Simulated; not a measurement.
Exchange energies: the exact (Fock) value of the Kohn-Sham orbitals and density-functional approximations, in hartree. Species: Zn [Ar] 3d10 4s2; P3+ [Ne] 3s2; Lr3+ [Rn] 5f14. All-electron calculation, non-relativistic Kohn-Sham, PBE, spin-polarised, spherical densities, point nucleus. Program: a radial shooting solver on a logarithmic mesh with Libxc functionals. Every spin shell is full or empty, so the densities are truly spherical. Functionals are evaluated on that one density, not self-consistently.

functional        Zn       P3+      Lr3+
exact       -69.4351  -21.6239  -519.344
LDA          -65.536   -19.839   -501.89
PBE          -69.414   -21.519   -517.75
PBEsol       -67.822   -20.854   -511.06
revPBE       -69.563   -21.618   -518.11
RPBE         -69.621   -21.653   -518.25
OPTX         -70.164   -21.630   -530.87
B86b         -69.768   -21.659   -519.35
EV93         -69.832   -21.954   -516.51
revTPSS      -69.160   -21.543   -514.88
SCAN         -69.791   -21.679   -519.38
r2SCAN       -69.615   -21.625   -518.21
MS2          -69.417   -21.663   -515.92
Tao-Mo       -69.278   -21.616   -515.17
TASK         -67.755   -20.959   -510.95

Run times: 3 timed runs behind this needed 0.09 to 0.24 s of wall time each, on one thread (processor not recorded).
